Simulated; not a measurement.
Species: Sg+. Configuration: [Rn] 5f14 6d5 (not the ground configuration).

Calculated with a radial shooting solver on a logarithmic mesh with Libxc functionals: non-relativistic Kohn-Sham, TPSS, spin-unpolarised, spherical densities, point nucleus; meta-GGA in the generalised Kohn-Sham scheme; relativity is left out, which matters for an element this heavy.

Energy parts (hartree):
part                       energy
total                 -35928.7054
kinetic                35922.4655
electron-nucleus      -85220.4403
Hartree                13918.0973
exchange-correlation    -548.8279

Orbitals (lengths in bohr, moments of r in powers of bohr; r(90%) holds 90 % of the orbital's charge):
orbital  occ.  eigenvalue (hartree)  r(90%)
1s          2             -4956.732  0.0253
2s          2             -884.7149  0.0907
2p          6             -859.8530  0.0804
3s          2             -233.6985   0.212
3p          6             -221.1797   0.205
3d         10             -197.8636   0.183
4s          2             -63.66494   0.431
4p          6             -57.58936   0.432
4d         10             -46.21426   0.430
4f         14             -30.25274   0.414
5s          2             -14.64821   0.849
5p          6             -12.07865   0.880
5d         10              -7.46231   0.962
5f         14              -1.76225    1.25
6s          2              -2.21687    1.91
6p          6              -1.46353    2.15
6d          5              -0.38757    3.34

The highest occupied level is 6d at -10.546 eV. The electron density at the nucleus is 8.638e+05 e/bohr^3.

Run time: the run behind this took 0.14 s (wall time) on one thread (processor not recorded).
